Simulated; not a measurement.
Reactions of CH3BFNO (`OC=NBF`).

Program: an electronic-structure code. Geometries: PBE0-D4/def2-TZVP. ΔE: electronic, gas phase. CBS: MP2 limit from def2 TZ/QZ plus the TZ coupled-cluster correction, frozen cores. This one scheme is used for every species. Double bonds are as drawn, so ΔE can hold a change between cis and trans. DFT in def2-TZVPP. For Ge outer-core shells are correlated without core-valence functions, which leaves a few kJ/mol of doubt a bond. Scalar relativity is left out up to krypton. Each species was taken in one conformer, which may not be the lowest.

```csv
reaction,CCSD(T)/def2-SVP (eV),PBE-D4 (eV)
`O/C=N/BF` + `N=C=O` → `O=C=NBF` + `N=CO`,-0.27,-0.17
`O/C=N/BF` + `B[SiH2]O` → `B[SiH2]OBF` + `N=CO`,-0.74,-0.52
`O/C=N/BF` + `C[SiH](N)Cl` → `NB/N=C/O` + `C[SiH](F)Cl`,-0.50,-0.54
`O/C=N/BF` + `C[O][GeH3]` → `FB[O][GeH3]` + `C/N=C/O`,-1.04,-0.88
`O/C=N/BF` + `[SiH3]S` → `FB[SiH2]S` + `N=CO`,1.39,1.21
`O/C=N/BF` + H₂O → `OBF` + `N=CO`,-0.77,-0.54
```

Question: Give the CCSD(T)/CBS values in the same order. (Best estimate.)

Answer: the program gave: -0.27, -0.68, -0.62, -1.02, 1.21, -0.62 eV.

Largest T1 diagnostic: 0.018, for `N=C=O`.

Wall times of runs on species here: PBE0-D4/def2-TZVP vibrational analysis (16 runs), 0.8 s to 2.7 min each. They ran on 2 to 4 threads of various AMD EPYC, Arm Neoverse and Intel Xeon processors (where recorded), plus one NVIDIA H100 GPU for one of the runs. Some shared hosts and GPUs; development build.
